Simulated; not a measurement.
`B[CH]([SiH3])[ZnH]` + H₂ → `[ZnH2]` + `BC[SiH3]`  (hydrogenolysis of a Zn–C bond)

Computed with an electronic-structure code on PBE0-D4/def2-TZVP structures; ΔE is electronic, products minus reactants. CCSD(T)/CBS is the MP2 limit (def2-TZVPP, def2-QZVPP) plus CCSD(T) − MP2 in def2-TZVPP, frozen cores. This one scheme is used for every species. Functionals use def2-TZVPP. B3LYP here is the variant with VWN-RPA as its local correlation; programs differ in this. Scalar relativity is left out up to krypton.

(1) Is it downhill or uphill in electronic energy at CCSD(T)/CBS, and by how much? (Estimate.)

(2) What do these levels give: PBE0-D4, B3LYP-D4, ωB97M-V, B2PLYP, PBE, PBE0, B3LYP, HF/def2-TZVPP, SCS-MP2/def2-TZVPP, HF/def2-QZVPP, MP2/def2-QZVPP, HF/CBS(def2)? (Best estimate.)

Largest T1 diagnostic among the species: 0.016.

Results:

(1) The calculation gave: Uphill: ΔE = +20.0 kJ/mol.

(2) Computed: PBE0-D4 12.3, B3LYP-D4 7.9, ωB97M-V 9.5, B2PLYP 8.0, PBE 9.9, PBE0 6.9, B3LYP -2.2, HF/def2-TZVPP -21.6, SCS-MP2/def2-TZVPP 17.3, HF/def2-QZVPP -21.0, MP2/def2-QZVPP 29.2, HF/CBS(def2) -20.9 kJ/mol.

The D4 term adds +10.0 kJ/mol with B3LYP and +5.4 kJ/mol with PBE0; it sums over pairs of atoms, weighted by their polarisabilities, and B3LYP, whose exchange is more repulsive, gets the larger term. In def2-TZVPP, CCSD(T) changes the Hartree–Fock value by +38.6 kJ/mol (the triples alone add +7.7 kJ/mol) and MP2 changes it by +48.9 kJ/mol. From PBE to PBE0 (25 % exact exchange), in def2-TZVPP and without D4, ΔE moves by −3.1 kJ/mol.

Wall-clock times of runs on species here (2 to 11 atoms): CCSD(T)/def2-QZVPP single point, 0.15 s on 2 threads; B3LYP-D4/def2-TZVPP single point (4 runs), 0.1 to 5.5 s each on 2 to 4 threads; PBE0-D4/def2-TZVP vibrational analysis (3 runs), 0.15 to 96 s each on 2 threads; CCSD(T)/def2-TZVPP single point (2 runs), 0.1 to 42 s each on 2 threads. They ran on Arm Neoverse V1 or Arm Neoverse V2 (where recorded). Some hosts were shared, so the times are rough. The program was a development build.
